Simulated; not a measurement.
Species: neutral gadolinium. Configuration: [Xe] 4f7 5d1 6s2. Calculated with a radial shooting solver on a logarithmic mesh with Libxc functionals: Dirac Kohn-Sham, LDA (Slater exchange, Perdew-Wang correlation), spin-unpolarised, spherical densities, point nucleus; open shells fill j = l - 1/2 first.

Normalised radial functions P(r) = r R(r) (large component), r in bohr:

| r | 4f5/2 | 6s1/2 | 5d3/2 |
|---|---|---|---|
| 0.002685 | 0.0000 | 0.0281 | 0.0000 |
| 0.003125 | 0.0000 | 0.0312 | 0.0001 |
| 0.003668 | 0.0000 | 0.0345 | 0.0001 |
| 0.00427 | 0.0000 | 0.0376 | 0.0001 |
| 0.004971 | 0.0000 | 0.0408 | 0.0002 |
| 0.005833 | 0.0000 | 0.0439 | 0.0003 |
| 0.006791 | 0.0000 | 0.0464 | 0.0005 |
| 0.007905 | 0.0000 | 0.0483 | 0.0007 |
| 0.009203 | 0.0000 | 0.0493 | 0.0010 |
| 0.0108 | 0.0000 | 0.0490 | 0.0015 |
| 0.01257 | 0.0001 | 0.0470 | 0.0022 |
| 0.01464 | 0.0001 | 0.0428 | 0.0032 |
| 0.01704 | 0.0002 | 0.0362 | 0.0047 |
| 0.02 | 0.0004 | 0.0262 | 0.0070 |
| 0.02328 | 0.0007 | 0.0136 | 0.0102 |
| 0.0271 | 0.0012 | -0.0018 | 0.0145 |
| 0.03155 | 0.0021 | -0.0194 | 0.0205 |
| 0.03702 | 0.0036 | -0.0390 | 0.0292 |
| 0.0431 | 0.0060 | -0.0566 | 0.0401 |
| 0.05018 | 0.0099 | -0.0707 | 0.0540 |
| 0.05888 | 0.0165 | -0.0783 | 0.0723 |
| 0.06855 | 0.0263 | -0.0753 | 0.0928 |
| 0.0798 | 0.0414 | -0.0601 | 0.1154 |
| 0.0929 | 0.0639 | -0.0320 | 0.1383 |
| 0.109 | 0.0985 | 0.0089 | 0.1593 |
| 0.1269 | 0.1451 | 0.0523 | 0.1715 |
| 0.1478 | 0.2082 | 0.0905 | 0.1709 |
| 0.172 | 0.2902 | 0.1122 | 0.1521 |
| 0.2019 | 0.3980 | 0.1059 | 0.1086 |
| 0.235 | 0.5189 | 0.0676 | 0.0442 |
| 0.2736 | 0.6522 | 0.0025 | -0.0376 |
| 0.321 | 0.7949 | -0.0777 | -0.1305 |
| 0.3737 | 0.9187 | -0.1405 | -0.2081 |
| 0.4351 | 1.0157 | -0.1654 | -0.2570 |
| 0.5065 | 1.0730 | -0.1371 | -0.2615 |
| 0.5944 | 1.0824 | -0.0515 | -0.2099 |
| 0.692 | 1.0432 | 0.0621 | -0.1101 |
| 0.8056 | 0.9638 | 0.1744 | 0.0266 |
| 0.9378 | 0.8549 | 0.2505 | 0.1816 |
| 1.101 | 0.7220 | 0.2631 | 0.3415 |
| 1.281 | 0.5906 | 0.2010 | 0.4709 |
| 1.492 | 0.4645 | 0.0756 | 0.5649 |
| 1.736 | 0.3511 | -0.0891 | 0.6169 |
| 2.038 | 0.2501 | -0.2707 | 0.6270 |
| 2.372 | 0.1735 | -0.4195 | 0.6000 |
| 2.762 | 0.1152 | -0.5223 | 0.5467 |
| 3.241 | 0.0710 | -0.5686 | 0.4722 |
| 3.773 | 0.0424 | -0.5534 | 0.3925 |
| 4.392 | 0.0238 | -0.4898 | 0.3108 |
| 5.113 | 0.0124 | -0.3945 | 0.2328 |
| 6 | 0.0056 | -0.2822 | 0.1601 |
| 6.985 | 0.0024 | -0.1837 | 0.1037 |
| 8.132 | 0.0009 | -0.1062 | 0.0615 |
| 9.467 | 0.0003 | -0.0539 | 0.0330 |
| 11.11 | 0.0001 | -0.0225 | 0.0152 |
| 12.93 | 0.0000 | -0.0084 | 0.0064 |

4f5/2: eigenvalue -9.031 eV, 0 radial nodes, <r> = 0.862 bohr, 90 % of the charge inside 1.48 bohr. 6s1/2: eigenvalue -4.242 eV, 5 radial nodes at r = 0.0267, 0.106, 0.275, 0.639, 1.60 bohr, <r> = 3.96 bohr, 90 % of the charge inside 5.86 bohr. 5d3/2: eigenvalue -2.798 eV, 2 radial nodes at r = 0.256, 0.784 bohr, <r> = 2.78 bohr, 90 % of the charge inside 4.56 bohr.

Cost: the run behind this needed 0.19 s (wall time) on one thread (processor not recorded).
